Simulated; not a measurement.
The erbium ion Er+, configuration [Kr] 4d10 4f12 5s1.5 5p6 6s1 7s0.5 (fractional occupations, a model configuration). Calculated with a radial shooting solver on a logarithmic mesh with Libxc functionals: scalar-relativistic Kohn-Sham, PBE, spin-polarised, spherical densities, point nucleus; open shells are filled with parallel spins first (spin-orbit coupling, left out, can overturn this in heavy ions).

Radial electron density D(r) = 4 pi r^2 rho(r):

| r (bohr) | D(r) (e/bohr) | spin D(r) |
|---|---|---|
| 0.002772 | 24.54 | 0.00687 |
| 0.003848 | 37.42 | 0.0102 |
| 0.005341 | 53.92 | 0.0140 |
| 0.007415 | 71.90 | 0.0170 |
| 0.01029 | 86.50 | 0.0170 |
| 0.0144 | 91.62 | 0.0115 |
| 0.01999 | 85.95 | 0.00263 |
| 0.02776 | 81.16 | 0.00106 |
| 0.03853 | 94.06 | 0.0194 |
| 0.05349 | 117.9 | 0.0417 |
| 0.07425 | 117.4 | 0.0237 |
| 0.1039 | 94.56 | 0.0186 |
| 0.1442 | 101.9 | 0.191 |
| 0.2002 | 104.0 | 0.536 |
| 0.278 | 61.13 | 1.28 |
| 0.3859 | 53.57 | 2.44 |
| 0.5357 | 57.26 | 2.63 |
| 0.7496 | 30.71 | 2.18 |
| 1.041 | 15.38 | 1.72 |
| 1.444 | 8.794 | 0.759 |
| 2.005 | 3.190 | 0.327 |
| 2.784 | 0.9062 | 0.436 |
| 3.895 | 0.3114 | 0.281 |
| 5.407 | 0.1093 | 0.108 |
| 7.506 | 0.1047 | 0.105 |
| 10.42 | 0.03689 | 0.0369 |
| 14.46 | 0.002677 | 0.00268 |

D(r) has 5 maxima, at r = 0.0140, 0.0628, 0.175, 0.475, 7.04 bohr, and minima at 0.0269, 0.114, 0.337, 5.90 bohr, inside which lie 1.93, 11.12, 29.55, 66.56 electrons.

Time and hardware: the run behind this needed 0.28 s of wall time on one thread (processor not recorded).
